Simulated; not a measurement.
All-electron atom: Ag22+ in [Ar] 3d7.

All-electron calculation, Dirac Kohn-Sham, LDA (Slater exchange, Perdew-Wang correlation), spin-unpolarised, spherical densities, finite nucleus; open shells are shared between the two j in proportion to 2j + 1; Fermi nuclear charge, rms radius 4.5454 fm. Program: a radial shooting solver on a logarithmic mesh with Libxc functionals.

Energy parts (eV):
total: -137675.624
kinetic: 144330.816
electron-nucleus: -314217.954
Hartree: 35437.261
exchange-correlation: -3225.747

Orbitals (lengths in bohr, moments of r in powers of bohr; r(max) is where P^2 peaks; r(90%) holds 90 % of the orbital's charge):
| orbital | occ. | eigenvalue (eV) | <r^4> | r(90%) | <r^2> | r(max) |
|---|---|---|---|---|---|---|
| 1s1/2 | 2 | -26057.07 | 4.465e-06 | 0.0559 | 0.001311 | 0.02018 |
| 2s1/2 | 2 | -4482.544 | 0.0007795 | 0.208 | 0.02130 | 0.1141 |
| 2p1/2 | 2 | -4225.594 | 0.0005057 | 0.186 | 0.01589 | 0.08808 |
| 2p3/2 | 4 | -4049.557 | 0.0005819 | 0.193 | 0.01719 | 0.09232 |
| 3s1/2 | 2 | -1365.931 | 0.03087 | 0.519 | 0.1435 | 0.3258 |
| 3p1/2 | 2 | -1265.447 | 0.02919 | 0.514 | 0.1365 | 0.3108 |
| 3p3/2 | 4 | -1230.905 | 0.03226 | 0.527 | 0.1439 | 0.3200 |
| 3d3/2 | 2.8 | -1058.591 | 0.02493 | 0.496 | 0.1190 | 0.2595 |
| 3d5/2 | 4.2 | -1051.244 | 0.02569 | 0.500 | 0.1210 | 0.2620 |

The highest occupied level is 3d5/2 at -1051.2 eV. The electron density at the nucleus is 1.449e+05 e/bohr^3. The density falls to 0.001 e/bohr^3 at r = 1.08 bohr. For comparison, the ionisation energy in NIST's Atomic Spectra Database is 1082 eV (theoretical). In exact Kohn-Sham theory the highest level is minus the ionisation energy, but local and semilocal functionals leave it too shallow, through self-interaction and a potential that decays too fast; potentials with the right tail come closer.

Beside tabulated values, note that spin-unpolarised runs miss the spin-polarisation part of the exchange energy of open shells.

The run behind this took 0.05 s of wall time on one thread (processor not recorded).
